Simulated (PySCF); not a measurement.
# Calculated properties of `CN(C)c1cccnc1`

Compound: C7H10N2.
SMILES with atom numbers: `[CH3:1][N:2]([CH3:3])[c:4]1[cH:5][cH:6][cH:7][n:8][cH:9]1` (hydrogens: H10, H11, H12 on C1; H13, H14, H15 on C3; H16 on C5; H17 on C6; H18 on C7; H19 on C9)

Geometry (GFN2-xTB, Å), atoms numbered from 1 in this order:
```xyz
19
C7H10N2 angstrom
C     -1.8418   -1.1239    0.5245
N     -1.1747    0.0674    0.0605
C     -1.9438    1.0382   -0.6805
C      0.1948    0.1127    0.0189
C      0.9971   -0.9238    0.5192
C      2.3729   -0.8007    0.4866
C      2.9340    0.3492   -0.0450
N      2.1958    1.3340   -0.5302
C      0.8855    1.2224   -0.5038
H     -2.9136   -0.9426    0.5658
H     -1.6607   -1.9857   -0.1305
H     -1.5065   -1.3744    1.5332
H     -3.0015    0.7975   -0.6022
H     -1.7937    2.0407   -0.2715
H     -1.6713    1.0506   -1.7418
H      0.5577   -1.8203    0.9273
H      2.9988   -1.5934    0.8687
H      4.0045    0.4937   -0.0876
H      0.3566    2.0679   -0.9191
```

Among its groups: pyridine-type ring nitrogen and amine.

**GFN2-xTB geometry**

```yaml
Rotational_constants_A_B_C_of_the_GFN2-xTB_geometry: 3.601, 1.256, 0.944 GHz
```

PBE0/pcSseg-1 ground state and GIAO shieldings, non-relativistic (PySCF):

```yaml
Dipole_moment: 3.89 D
HOMO_energy: -5.77 eV
LUMO_energy: -0.37 eV
HOMO–LUMO_gap: 5.40 eV
Lowest_Hirshfeld_atomic_charge: -0.17 e on N8
Highest_Hirshfeld_atomic_charge: +0.05 e on H10/H12/H13/H17
13C_chemical_shifts_computed_TMS_as_zero_by_class: 147.0 (C4), 142.9 (C7), 137.6 (C9), 128.3 (C6), 120.0 (C5), 42.2 (C1/C3) ppm
1H_chemical_shifts_computed_TMS_as_zero_by_class: 8.34 (H18), 8.24 (H19), 7.27 (H17), 6.81 (H16), 3.10 (H10/H11/H12/H13/H14/H15) ppm
Isotropic_shieldings_of_nuclei_other_than_C_and_H_by_class: -95 (N8), 206 (N2) ppm
Mayer_bond_orders_between_heavy_atoms: C1–N2 0.98, N2–C3 0.97, N2–C4 0.99, C4–C5 1.33, C5–C6 1.47, C6–C7 1.39, C7–N8 1.46, N8–C9 1.52, C9–C4 1.27
```

Monoisotopic mass (most abundant isotopes): 122.0844 u.

The rotational constants make it an asymmetric top with κ = (2B − A − C)/(A − C) = -0.76, nearer the prolate limit (−1). The dipole matches unit charges of opposite sign 0.81 Å apart (1 e·Å = 4.8032 D). With B = h/(8π²I), that is 505.379 GHz u Å² over I, the principal moments of inertia are 140.3, 402.4 and 535.6 u Å² (most abundant isotopes).

Geometry: GFN2-xTB; no solvent or vibrations. NMR classes are plain means over equivalent atoms (diastereotopic ones count apart unless rotation or inversion swaps them), as if these changed places fast; in this geometry the members of some classes differ.

For the NMR shielding job (PBE0/pcSseg-1), hardware: an Arm Neoverse V2 with one thread (shared host). Cost: 28 s wall.
